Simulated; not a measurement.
Consider the redistribution: `C[N](C)[In]([Cl])[Cl]` + `O[CH2][ZnH]` → `C[N](C)[In]([OH])[Cl]` + `Cl[CH2][ZnH]`.

Calculated with an electronic-structure code (gas phase, PBE0-D4/def2-TZVP geometries, no zero-point term in ΔE). CCSD(T)/CBS is the MP2 limit (def2-TZVPP, def2-QZVPP) plus CCSD(T) − MP2 in def2-TZVPP, frozen cores. DFT in def2-TZVPP. def2 core potentials past Kr. For In outer-core shells are correlated without core-valence functions, which leaves a few kJ/mol of doubt a bond. Scalar relativity is left out up to krypton. One conformer a species, not always the lowest.

| level | ΔE (kJ/mol) |
| --- | --- |
| PBE-D4 | 37.2 |
| r2SCAN-D4 | 38.0 |
| PBE0-D4 | 41.7 |
| ωB97X-V | 38.0 |
| PBE | 37.1 |
| r2SCAN | 37.8 |
| MP2/def2-TZVPP | 30.4 |
| HF/CBS(def2) | 49.5 |

(1) What does CCSD(T)/CBS give? (An estimate is asked.)

Largest T1 diagnostic among the species: 0.015.

## Answers

(1) Computed: +30.6 kJ/mol. The listed levels differ from it by 6.6, 7.4, 11.1, 7.4, 6.5, 7.2, -0.2, 18.9 kJ/mol.

In def2-TZVPP, CCSD(T) changes the Hartree–Fock value by −15.8 kJ/mol (the triples alone add −2.5 kJ/mol) and MP2 changes it by −20.0 kJ/mol. From PBE to PBE0 (25 % exact exchange), in def2-TZVPP and without D4, ΔE moves by +4.3 kJ/mol.

CCSD(T)/CBS has its own doubt, a few kJ/mol and more with outer-core shells, so smaller differences from it don't rank the levels.

Wall times of runs on species here (6 to 13 atoms): PBE-D4/def2-TZVPP single point (4 runs), 2.1 to 3.1 s each on 2 threads, plus one NVIDIA H100 GPU for 2 of the runs; PBE0-D4/def2-TZVP vibrational analysis (3 runs), 59 s to 2 min each on 2 threads, plus one NVIDIA H100 GPU for one of the runs. They ran on various AMD EPYC and Arm Neoverse processors. The hosts and some GPUs were shared, so the times are rough. The program was a development build.
